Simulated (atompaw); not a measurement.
PBEsol PAW (atompaw) dataset for Cr (Z = 24), scalar-relativistic all-electron reference.

```json
{
  "Element": "chromium",
  "Generator": "atompaw 4.2.0.5",
  "Type": "PAW",
  "Functional": "PBEsol",
  "Relativity": "scalar-relativistic",
  "Frozen core": "[Ne] 3s2",
  "Valence charge": "12",
  "Reference configuration": "3p6 3d5 4s1 4p0",
  "Partial waves": "4s (bound); 4s channel at 0.6 Ry; 3p (bound); 4p (bound, empty); 3d (bound); 3d channel at 0.2 Ry",
  "Local potential": "troulliermartins scheme with l = 3 at 0 Ry, radius 1.95 bohr",
  "Core correction": "smooth core density matched at 2.05 bohr",
  "Augmentation charge": "sinc compensation charge, radius 2.25 bohr; PAW radius 2.30 bohr; waves and projectors: bloechl"
}
```

**Question.** Does the generator finish with these settings?

**Answer.** No. atompaw 4.2.0.5 stopped with "atompaw: The overlap operator has at least one negative eigenvalue!": the overlap operator built from these waves and projectors is not positive definite.

Timing: the atompaw run behind this lasted 3.4 s of wall time on one thread (processor not recorded).
